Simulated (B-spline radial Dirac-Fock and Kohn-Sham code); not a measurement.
Compton profile of Ac³⁺

System: Ac³⁺ in the configuration 1s2 2s2 2p6 3s2 3p6 3d10 4s2 4p6 4d10 4f14 5s2 5p6 5d10 6s2 6p6.

Input file task.json (cfg lists n, l and occupation; rrms is the nuclear radius in fm):

```json
{"items": [{
  "Z": 89,
  "q": 3,
  "cfg": [[1, 0, 2], [2, 0, 2], [2, 1, 6], [3, 0, 2], [3, 1, 6], [3, 2, 10], [4, 0, 2], [4, 1, 6], [4, 2, 10], [4, 3, 14], [5, 0, 2], [5, 1, 6], [5, 2, 10], [6, 0, 2], [6, 1, 6]],
  "A": 227,
  "rrms": 5.6697,
  "do": ["scatter"],
  "s": [0.0, 0.05, 0.1, 0.15, 0.2, 0.25, 0.3, 0.35, 0.4, 0.45, 0.5, 0.6, 0.7, 0.8, 0.9, 1.0, 1.1, 1.2, 1.4, 1.6, 1.8, 2.0, 2.5, 3.0, 3.5, 4.0, 5.0, 6.0],
  "pz": [0, 0.1, 0.2, 0.3, 0.4, 0.5, 0.6, 0.8, 1.0, 1.2, 1.4, 1.6, 1.8, 2.0, 2.5, 3.0, 4.0, 5.0, 7.0, 10.0, 15.0, 20.0, 30.0, 40.0, 60.0, 100.0],
  "hv_scatter": [2000, 5000, 8047.8, 10000, 17479.3, 30000, 50000, 1000000]
}]}
```

Command: `python xray_run.py task.json out`

These are calculated numbers from an atomic code on a B-spline grid; the model is the impulse approximation on Dirac-Fock orbitals of the configuration average with a finite nucleus. pz is in atomic units of momentum; subshell profiles are per electron, for a selection of subshells; open shells are spread over both j values by their weights.

| pz | J total | J 2s1/2 | J 4p3/2 | J 4d3/2 | J 6p3/2 |
| --- | --- | --- | --- | --- | --- |
| 0 | 9.948 | 0.0280 | 0.0841 | 0.0623 | 0.460 |
| 0.1 | 9.923 | 0.0280 | 0.0841 | 0.0623 | 0.460 |
| 0.2 | 9.845 | 0.0280 | 0.0841 | 0.0623 | 0.459 |
| 0.3 | 9.707 | 0.0280 | 0.0841 | 0.0623 | 0.453 |
| 0.4 | 9.502 | 0.0280 | 0.0841 | 0.0623 | 0.441 |
| 0.5 | 9.228 | 0.0280 | 0.0841 | 0.0623 | 0.419 |
| 0.6 | 8.893 | 0.0280 | 0.0840 | 0.0623 | 0.387 |
| 0.8 | 8.106 | 0.0279 | 0.0840 | 0.0623 | 0.299 |
| 1 | 7.304 | 0.0279 | 0.0839 | 0.0623 | 0.202 |
| 1.2 | 6.620 | 0.0279 | 0.0836 | 0.0623 | 0.121 |
| 1.4 | 6.098 | 0.0278 | 0.0833 | 0.0623 | 0.0677 |
| 1.6 | 5.708 | 0.0278 | 0.0828 | 0.0623 | 0.0389 |
| 1.8 | 5.396 | 0.0277 | 0.0821 | 0.0622 | 0.0269 |
| 2 | 5.116 | 0.0276 | 0.0812 | 0.0622 | 0.0235 |
| 2.5 | 4.426 | 0.0274 | 0.0778 | 0.0618 | 0.0225 |
| 3 | 3.772 | 0.0272 | 0.0728 | 0.0611 | 0.0169 |
| 4 | 2.870 | 0.0266 | 0.0585 | 0.0577 | 0.00499 |
| 5 | 2.405 | 0.0258 | 0.0417 | 0.0511 | 0.00211 |
| 7 | 1.758 | 0.0239 | 0.0160 | 0.0322 | 0.00164 |
| 10 | 1.034 | 0.0203 | 0.00609 | 0.0102 | 0.000320 |
| 15 | 0.5099 | 0.0138 | 0.00456 | 0.00241 | 0.000179 |
| 20 | 0.2909 | 0.00822 | 0.00145 | 0.00222 | 6.46e-05 |
| 30 | 0.1161 | 0.00230 | 0.000395 | 0.000844 | 1.31e-05 |
| 40 | 0.05545 | 0.000829 | 0.000320 | 0.000221 | 1.10e-05 |
| 60 | 0.01811 | 0.000661 | 8.54e-05 | 1.79e-05 | 2.99e-06 |
| 100 | 0.004179 | 0.000309 | 5.76e-06 | < 1e-6 | < 1e-6 |

J(0) = 9.948. The 6p3/2 subshell gives the largest part, 18 %.

Mean momentum ⟨p⟩ by subshell (a.u.): 1s1/2 105, 2s1/2 37.2, 2p1/2 48.4, 2p3/2 39.7, 3s1/2 18.5, 3p1/2 22.1, 3p3/2 19.5, 3d3/2 23.4, 3d5/2 22.6, 4s1/2 9.84, 4p1/2 11.1, 4p3/2 10.0, 4d3/2 11.2, 4d5/2 10.9, 4f5/2 11.8, 4f7/2 11.6, 5s1/2 4.76, 5p1/2 5.11, 5p3/2 4.61, 5d3/2 4.60, 5d5/2 4.45, 6s1/2 1.99, 6p1/2 2.04, 6p3/2 1.81.
